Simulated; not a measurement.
A set of 12 reactions (redistribution), with CCSD(T)/CBS values in kJ/mol:

| reaction | ΔE |
| --- | --- |
| `Cl[SiH2]C#C[SiH2]Cl` + `CS[Si](F)(F)Cl` → `F[Si](F)(Cl)S[SiH2]Cl` + `CC#C[SiH2]Cl` | -64.9 |
| `S[SiH2][SeH]` + `OC(F)BCl` → `OC(F)[SiH2]S` + `ClB[SeH]` | -10.0 |
| `[NH2][Al]([OH])[OH]` + `NCC1BN1` → `N[CH2][Al]([OH])[OH]` + `NC1BN1` | 136.3 |
| `C[N](C)[Y]([NH2])[F]` + `[OH][Ga]([F])[Cl]` → `[NH2][Y]([F])[F]` + `C[N](C)[Ga]([OH])[Cl]` | -111.2 |
| `[SiH3]/C=C/C[SiH3]` + `CCBNC` → `CCBN[SiH3]` + `CC/C=C/[SiH3]` | -72.1 |
| `OCO[SiH2]S` + `F[SiH2]O[SiH2][SiH3]` → `[SiH3][SiH2]O[SiH2]S` + `OCO[SiH2]F` | 4.0 |
| `[F][Zn][CH2][SeH]` + `N[SiH2]CBCl` → `[F][Zn][CH2]BCl` + `N[SiH2]C[SeH]` | -25.6 |
| `C[S][Sn][F]` + `N[Si]N` → `[NH2][Sn][F]` + `CS[Si]N` | 44.8 |
| `N[B]([GeH3])CF` + `C[Si](F)(F)Cl` → `C[Si](F)(F)[GeH3]` + `NB(Cl)CF` | 19.0 |
| `[F][AlH][CH2]S` + `CB(C)[SeH]` → `[F][AlH][SeH]` + `CB(C)CS` | -55.9 |
| `C[SiH](S)Cl` + `O[SiH](O)S[SiH2]Cl` → `C[Si](O)(S)Cl` + `O[SiH2]S[SiH2]Cl` | -1.5 |
| `C[Si](O)(F)[SiH3]` + `C=N[SiH](N)[SiH3]` → `C[Si](F)([SiH3])[SiH3]` + `C=N[SiH](N)O` | -4.5 |

Isolated molecules relaxed with PBE0-D4/def2-TZVP; ΔE leaves out vibrations. CBS: MP2 limit from def2 TZ/QZ plus the TZ coupled-cluster correction, frozen cores. This one scheme is used for every species. Double bonds are as drawn, so ΔE can hold a change between cis and trans. Functionals use def2-TZVPP. B3LYP here is the variant with VWN-RPA as its local correlation; programs differ in this. def2 core potentials past Kr. For Ga, Ge, Se, Sn, Y outer-core shells are correlated without core-valence functions, which leaves a few kJ/mol of doubt a bond. Scalar relativity is left out up to krypton. Each species was taken in one conformer, which may not be the lowest. Close contacts that the SMILES don't draw, and that count in the energies: S···B 2.35 Å in `CB(C)CS`.

Give the mean, mean absolute and largest difference (level minus CCSD(T)/CBS, kJ/mol) for: PBE-D4, r2SCAN-D4, B3LYP-D4, B2PLYP, PBE, r2SCAN, PBE0, MP2/def2-TZVPP, CCSD/def2-TZVPP, CCSD(T)/def2-TZVPP, HF/def2-QZVPP, SCS-MP2/def2-QZVPP, HF/CBS(def2), CCSD/CBS(def2). (Estimate.)

The calculation gave: 
```tsv
level	mean	mean absolute	largest
PBE-D4	-2.6	6.6	-19.8
r2SCAN-D4	-1.2	3.9	-8.2
B3LYP-D4	-0.7	3.4	-8.0
B2PLYP	1.0	2.4	9.2
PBE	-1.3	6.4	-20.3
r2SCAN	-0.9	3.7	9.1
PBE0	-0.7	4.2	-12.2
MP2/def2-TZVPP	0.2	2.6	11.8
CCSD/def2-TZVPP	1.6	2.1	12.6
CCSD(T)/def2-TZVPP	0.9	2.1	13.6
HF/def2-QZVPP	4.3	7.1	22.1
SCS-MP2/def2-QZVPP	1.0	1.9	5.6
HF/CBS(def2)	4.3	7.1	22.1
CCSD/CBS(def2)	0.7	1.3	4.4
```

The largest T1 diagnostic in the set is 0.017, for `[NH2][Sn][F]` (customary mark 0.02).

CCSD(T)/CBS is a level of theory with its own doubt, and the functionals carry their triple-zeta basis error, so these figures describe this set and don't rank the functionals.

Wall-clock times of runs on species here (5 to 15 atoms): PBE-D4/def2-TZVPP single point (48 runs), 0.9 to 9.5 s each on 2 to 4 threads, plus one NVIDIA H100 GPU for 4 of the runs; r2SCAN-D4/def2-TZVPP single point (48 runs), 1.7 to 16 s each on 2 to 4 threads, plus one NVIDIA H100 GPU for 4 of the runs; MP2/def2-QZVPP single point (44 runs), 3.8 to 49 s each on 2 to 4 threads, plus one NVIDIA H100 GPU for 7 of the runs; PBE0-D4/def2-TZVP vibrational analysis (21 runs), 23 s to 4 min each on 2 to 4 threads, plus one NVIDIA H100 GPU for one of the runs. They ran on various AMD EPYC, Arm Neoverse and Intel Xeon processors (where recorded). Some hosts and some GPUs were shared with other jobs. The program was a development build.
